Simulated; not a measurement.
Cartesian coordinates in Å:
```
C -0.273 -0.318 -1.737
Si 0.079 0.135 0.027
C 0.460 -1.322 1.111
C -0.419 1.727 0.717
O 0.980 1.508 0.280
H -1.127 -0.996 -1.806
H 0.588 -0.822 -2.184
H -0.490 0.576 -2.324
H -0.374 -2.029 1.125
H 0.657 -0.996 2.133
H 1.341 -1.855 0.744
H -0.497 1.903 1.789
H -0.925 2.489 0.126
```

The species carries charge 0 and has multiplicity 1.

(1) List the CAM-B3LYP/def2-TZVPP orbital energies in eV. (Estimate.)

Answers

(1) Computed: Occupied: -1800.99, -521.82, -279.34, -278.53, -278.53, -145.53, -100.91, -100.85, -100.82, -29.24, -21.80, -21.15, -19.31, -15.21, -14.14, -13.53, -13.42, -12.93, -12.92, -12.77, -11.42, -10.63, -9.14, -8.51. Lowest empty: 1.56, 1.84, 2.64, 2.96, 3.24, 3.36, 3.73, 3.91.
